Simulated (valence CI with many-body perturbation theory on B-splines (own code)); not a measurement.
## Hyperfine factors and g values of Ts34+

Computed by relativistic CI+MBPT: five valence electrons over a frozen Dirac-Fock core [Xe] 4f14 5d10, a basis of 7 s, 7 p, 7 d, 7 f, 4 g, 2 h functions for each j, with the one-electron correlation potential Σ1 (screened to all orders), the two-electron term Σ2, the three-electron term Σ3, Breit, model QED; selected single and double excitations, second order for the rest, scaled by the run's own slope (own B-spline code, finite nucleus).

The last digits are not significant, and no measured levels were compared; by estimate large intervals hold to a few tenths of a per cent, small ones and those within an open d or f shell to about a per cent. Core correlation moves these levels by up to 20000 cm⁻¹, and in measured spectra 5 to 20 % of such shifts remained as error; rates that hang on mixing are uncertain with them. Among the levels kept, up to 340 cm⁻¹ of a level comes from second order outside the variational space, and about a tenth of that is noise between levels of different J, which matters for small intervals. The start configuration was taken from a lighter ion of the sequence.

A/g_I is the dipole constant over the nuclear g factor μ/I (μ in nuclear magnetons, uniformly magnetised nucleus), B/Q the quadrupole constant per barn. Both hold the static response of the core; the bare values leave it out. Large factors of s and p1/2 electrons are usually good to 5 to 10 %; those of open d and f shells near neutrality can be off by tens of per cent, and small factors of p3/2, d and f electrons come from cancelling terms and can be off by a factor of two or in sign, in half-filled shells by more. B is blank for J = 1/2, where it vanishes, and for nearly pure S terms. Energies count from the lowest level.

Levels are named by their leading jj configuration (3d3/2^4 stands for four electrons in 3d with j = 3/2), which in mixed levels can hold well under half, so a name can repeat and another be missing. Letters in brackets count levels of one name in rising energy.

```csv
Level,E (cm⁻¹),g,A/g_I (MHz),A/g_I bare,B/Q (MHz/b),B/Q bare
(5f5/2^5) J=5/2,0.0,0.755,9240,7780,-9890,-7510
(5f5/2^4 5f7/2) J=7/2 [a],75420,0.976,5090,5470,-8130,-6270
(5f5/2^4 5f7/2) J=5/2 [a],80879,0.916,6140,6430,-6140,-4310
(5f5/2^4 5f7/2) J=3/2 [a],84487,0.844,7250,7530,-3180,-2050
(5f5/2^4 5f7/2) J=1/2,92549,-0.069,24300,16600,,
(5f5/2^4 5f7/2) J=15/2,98827,0.991,4690,5780,3170,1410
(5f5/2^4 5f7/2) J=9/2 [a],99672,1.007,4430,5500,-3670,-3030
(5f5/2^4 5f7/2) J=11/2 [a],105750,1.002,4450,5640,-308,-628
(5f5/2^4 6s) J=7/2,107940,0.614,-327000,-313000,-6810,-5190
(5f5/2^4 5f7/2) J=13/2,109220,0.993,4630,5750,-105,-708
(5f5/2^4 5f7/2) J=7/2 [b],113510,1.072,3230,4990,691,373
(5f5/2^4 6s) J=9/2,122830,0.944,315000,302000,-7650,-5860
(5f5/2^4 5f7/2) J=9/2 [b],124260,1.079,3030,5050,7230,5060
(5f5/2^4 5f7/2) J=5/2 [b],130550,1.248,162,3690,1790,1000
(5f5/2^4 6s) J=3/2,134810,0.583,-579000,-553000,4700,3680
(5f5/2^4 5f7/2) J=11/2 [b],136770,1.100,2740,5140,13700,9550
(5f5/2^4 5f7/2) J=3/2 [b],139590,1.502,-5110,180,5900,4050
(5f5/2^4 6s) J=5/2,140460,1.139,584000,559000,6270,4900
(5f5/2^3 5f7/2^2) J=9/2 [a],166420,1.033,4090,4710,-6410,-4860
(5f5/2^3 5f7/2^2) J=5/2 [a],169790,0.916,6060,6490,-6850,-4940
(5f5/2^3 5f7/2^2) J=3/2 [a],175620,0.760,8870,7560,268,31.4
(5f5/2^3 5f7/2^2) J=7/2 [a],176220,1.056,3700,4410,48.4,47.3
(5f5/2^3 5f7/2^2) J=15/2 [a],176430,1.060,3390,5100,-1000,-1460
(5f5/2^3 5f7/2^2) J=11/2 [a],176530,1.046,3740,4890,-4510,-3510
(5f5/2^3 5f7/2^2) J=1/2,177930,0.212,18700,16100,,
(5f5/2^4 5f7/2) J=7/2 [c],180350,1.265,-451,3440,14300,9890
(5f5/2^3 5f7/2^2) J=13/2 [a],180390,1.052,3570,5040,-3070,-2640
(5f5/2^3 5f7/2^2) J=17/2 [a],184550,1.020,4180,5310,6730,4450
(5f5/2^4 6s) J=1/2,187140,2.386,2890000,2760000,,
(5f5/2^3 5f7/2^2) J=5/2 [b],187270,1.161,1860,3500,779,673
(5f5/2^3 5f7/2^2) J=7/2 [b],189820,0.991,4620,5960,-1150,-870
(5f5/2^3 5f7/2^2) J=9/2 [b],191390,1.090,2940,4490,5960,4070
(5f5/2^3 5f7/2 6s) J=11/2,192020,1.044,192000,184000,-4230,-3430
(5f5/2^3 5f7/2 6s) J=9/2,192090,0.918,-119000,-113000,-4790,-3730
(5f5/2^3 5f7/2^2) J=3/2 [b],195570,1.586,-6160,-2200,4360,3040
(5f5/2^3 5f7/2^2) J=15/2 [b],196530,1.007,4420,5430,1410,944
(5f5/2^3 5f7/2^2) J=9/2 [c],196700,1.031,3980,5280,-364,-347
(5f5/2^3 5f7/2^2) J=19/2,199440,1.030,3950,5300,10200,6840
(5f5/2^3 5f7/2^2) J=11/2 [b],200220,1.020,4140,5510,-625,-602
(5f5/2^3 5f7/2 6s) J=1/2,200550,-0.367,-989000,-946000,,
```

Cost: the run behind this needed 25 min of wall time on one thread of Intel Xeon at 2.3 GHz. The host was shared, so the time is rough.
